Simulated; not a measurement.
Ba3+, 53 electrons, occupied as [Kr] 4d10 5s1.5 5p5 5d0.5 (fractional occupations, a model configuration).

Calculated with a radial shooting solver on a logarithmic mesh with Libxc functionals: scalar-relativistic Kohn-Sham, exchange-only PBE, spin-polarised, spherical densities, finite nucleus; open shells are filled with parallel spins first (spin-orbit coupling, left out, can overturn this in heavy ions); Fermi nuclear charge, rms radius 4.8378 fm.

Energy parts (eV):
part                  energy
total             -221222.80
kinetic            233597.23
electron-nucleus  -533988.37
Hartree             84439.33
exchange            -5271.00

Orbitals (lengths in bohr, moments of r in powers of bohr; r(max) is where P^2 peaks; r(90%) holds 90 % of the orbital's charge):
orbital  occ.  eigenvalue (eV)  r(90%)      <r^2>      <r>   r(max)
1s up       1        -37284.99  0.0461  0.0008885  0.02558  0.01643
1s down     1        -37284.88  0.0461  0.0008885  0.02558  0.01643
2s up       1        -5915.817   0.170    0.01421   0.1098  0.09288
2s down     1        -5915.742   0.170    0.01421   0.1098  0.09288
2p up       3        -5307.973   0.157    0.01129  0.09619  0.07462
2p down     3        -5307.880   0.157    0.01129  0.09619  0.07463
3s up       1        -1269.456   0.429    0.09742   0.2920   0.2663
3s down     1        -1269.355   0.429    0.09741   0.2920   0.2663
3p up       3        -1074.578   0.435    0.09747   0.2900   0.2606
3p down     3        -1074.466   0.435    0.09746   0.2900   0.2606
3d up       5        -791.4381   0.417    0.08389   0.2666   0.2151
3d down     5        -791.3259   0.417    0.08388   0.2666   0.2151
4s up       1        -270.1145   0.968     0.5121   0.6737   0.6248
4s down     1        -269.8700   0.968     0.5118   0.6736   0.6249
4p up       3        -207.2228    1.04     0.5817   0.7153   0.6533
4p down     3        -206.9648    1.04     0.5808   0.7148   0.6535
4d up       5        -115.8954    1.20     0.7420   0.7994   0.6947
4d down     5        -115.5346    1.20     0.7371   0.7971   0.6947
4f up       0         -23.2210    2.23      2.151    1.286   0.8115
4f down     0         -22.2071    2.19      2.070    1.259   0.8027
5s up       1         -58.6822    2.28      2.857    1.598    1.457
5s down   0.5         -56.8328    2.28      2.853    1.595    1.449
5p up       3         -42.8980    2.63      3.737    1.823    1.635
5p down     2         -41.0018    2.65      3.780    1.831    1.631
5d up     0.5         -22.8748    3.68      7.038    2.487    2.135
5d down     0         -21.3680    3.79      7.413    2.551    2.173
6s up       0         -20.1898    4.98      13.97    3.548    3.346
6s down     0         -19.3652    5.01      14.15    3.571    3.369
6p up       0         -16.0105    5.74      18.58    4.090    3.879

The highest occupied level is 5d up at -22.875 eV. The configuration is held as typed, so some empty levels lie below it. The spin density at the nucleus is 69.00 e/bohr^3 (1s -0.04, 2s 0.11, 3s 0.04, 4s 0.28, 5s 68.61). Spin moment in Bohr magnetons: 2. Summed over all electrons, <r^2> = 40.20 bohr^2, which gives a Langevin (diamagnetic) susceptibility term of -31.8 x 10^-6 cm^3/mol.

Run time: the calculation behind this took 0.19 s of wall time on one thread (processor not recorded).
